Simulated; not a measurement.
Trial structure: C2H9FSi2 (intended: SMILES C[Si](C)(F)[SiH3]), positions of C3 and Si5 exchanged.

```xyz
14

C      1.0183    -1.4856    -0.2987
Si     0.2751     0.0412     0.4759
C     -1.9512    -0.0931     0.3873
F      0.7688     0.1548     2.0840
Si     0.8414     1.5538    -0.4592
H      0.6918    -1.5595    -1.3563
H      0.6792    -2.3840     0.2568
H      2.1248    -1.4200    -0.2566
H      0.3973     2.4603     0.0009
H      0.5150     1.4779    -1.5168
H      1.9478     1.6214    -0.4173
H     -2.3748    -0.1920    -1.0172
H     -2.3970    -1.2861     1.1219
H     -2.5365     1.1108     0.9953
```
Charge 0, spin multiplicity 1.

**Question.** Where does a relaxation with PBE0/def2-TZVP, restricted as run take it?

**Answer.** After 12 energy evaluations the energy has fallen by 1374.2 kJ/mol and it is the intended molecule with like atoms exchanged. Against the start: Newly counted as bonds: C3–H12 (1.47 → 1.09 Å), C3–H13 (1.47 → 1.09 Å), C3–H14 (1.47 → 1.09 Å). The end point (Cs): minimum.

Final geometry:
```xyz
14

C      0.8447    -1.6484    -0.2169
Si     0.0594    -0.1174     0.4989
C     -1.8006    -0.2130     0.4348
F      0.4872    -0.0347     2.0541
Si     0.8591     1.8324    -0.5473
H      0.5937    -1.7518    -1.2762
H      0.4886    -2.5417     0.3042
H      1.9329    -1.6143    -0.1296
H      0.2615     3.0543     0.0584
H      0.4978     1.8122    -1.9937
H      2.3413     1.9308    -0.4453
H     -2.1492    -0.2624    -0.6006
H     -2.1572    -1.1063     0.9552
H     -2.2591     0.6604     0.9039
```

Bonds are judged by distance (1.2 times the sum of covalent radii, 1.32 for bridging hydrogen, 1.5 where pieces are held stiffly; atoms across a flat four-ring of two O, N, S or halogen bridges, and doubly bridged s-block atoms, are not joined).
